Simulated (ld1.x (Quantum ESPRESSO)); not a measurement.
# Building the TM potential for Br (PBE, scalar-relativistic).

ld1.x (Quantum ESPRESSO) 7.5 input, shortened:

```
&input
   title='Br', zed=35., rel=1, dft='PBE', iswitch=3,
   config='[Ar] 3d10 4s2 4p4 4d-2'
 /
 &inputp
   pseudotype=2, tm=.true., lloc=0,
   nlcc=.true.
 /
3
4P  2  1   4.00   0.00  1.65  1.65  0.0
4D  3  2  -2.00   0.40  1.45  1.45  0.0
4S  1  0   2.00   0.00  1.35  1.35  0.0
 &test
   configts(1)='4s2 4p4'
 /
```

All-electron outer shells of the reference configuration (PBE, scalar-relativistic, ld1.x):

| shell | level (eV) | outermost node (bohr) | outermost maximum (bohr) |
| --- | --- | --- | --- |
| 4s | -30.40 | 0.67 | 1.41 |
| 4p | -17.47 | 0.70 | 1.62 |

Task: Does the generator finish with these settings?

Result: Yes, a potential is produced and its reference levels are reproduced.

Task: Estimate the cutoffs (Ry, on a coarse ladder) from which the occupation-weighted sum of valence levels, in a spherical-Bessel basis at the reference potential, stays within 10 and 1 mRy of its value at 400 Ry.

Result: 45 Ry and 70 Ry.

Task: What does a ghost test show?

Result: Ghost state, extra bound levels that the all-electron valence spectrum of the same l lacks: d at -123.8 eV. A true bound ghost makes a file unfit for plane-wave use.

Task: Which valence shell sets the plane-wave cutoff?

Result: 4s: its level needs 55 Ry to come within 1 mRy, against 30 Ry for 4p.

Task: Tests: 4s2 4p5; 4s2 4p3; 4s2 4p2; 4s2 4p4.5; 4s2 4p5.3; 4s1 4p6; 4s2 4p1. Which has the largest error in its energy relative to the reference configuration, and how large is it?

Result: 4s2 4p1, with -73 meV (all-electron minus pseudo) on +102.77 eV.

Run time: the run behind this took 1.6 s of wall time on one thread (processor not recorded).
